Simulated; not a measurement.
Lr XXIX, 75 electrons, occupied as [Xe] 4f14 5d7 (the NIST ground configuration). All-electron calculation, scalar-relativistic Kohn-Sham, SCAN, spin-polarised, spherical densities, finite nucleus; open shells are filled with parallel spins first (spin-orbit coupling, left out, can overturn this in heavy ions); meta-GGA in the generalised Kohn-Sham scheme; Fermi nuclear charge, rms radius 5.95 fm (estimated from 0.836 A^(1/3) + 0.57 fm). Program: a radial shooting solver on a logarithmic mesh with Libxc functionals.

Normalised radial functions P(r) = r R(r), r in bohr:

```
   r/bohr * 5s up, o 5s down (the largest magnitude, 1.71, reaches the edge; | marks zero, & curves that meet)
0.0005558                             |  &
0.0007237                             |  &
0.0009424                             |   &
 0.001227                             |   &
 0.001598                             |    &
 0.002081                             |    &
 0.002709                             |    *o
 0.003528                             |     &
 0.004593                             |     &
 0.005981                             |    &
 0.007788                             |   &
  0.01014                             | &
  0.01321                            &|
  0.01706                         &   |
  0.02221                      &      |
  0.02892                     &       |
  0.03766                      &      |
  0.04904                           & |
  0.06386                             |     &
  0.08315                             |          &
   0.1083                             |        &
    0.141                           & |
   0.1836               &             |
    0.239              &              |
   0.3113                             |&
   0.4021                             |                   &
   0.5236                             |                          &
   0.6817                             |                 o*
   0.8877                             |      &
    1.156                             |&
    1.505                             &
     1.96                             &
```

5s up: eigenvalue -1224.6 eV, 4 radial nodes at r = 0.0123, 0.0525, 0.137, 0.307 bohr, <r> = 0.519 bohr, 90 % of the charge inside 0.725 bohr. 5s down: eigenvalue -1218.5 eV, 4 radial nodes at r = 0.0123, 0.0525, 0.137, 0.307 bohr, <r> = 0.518 bohr, 90 % of the charge inside 0.724 bohr.

Time and hardware: the run behind this took 0.28 s on one thread (processor not recorded).
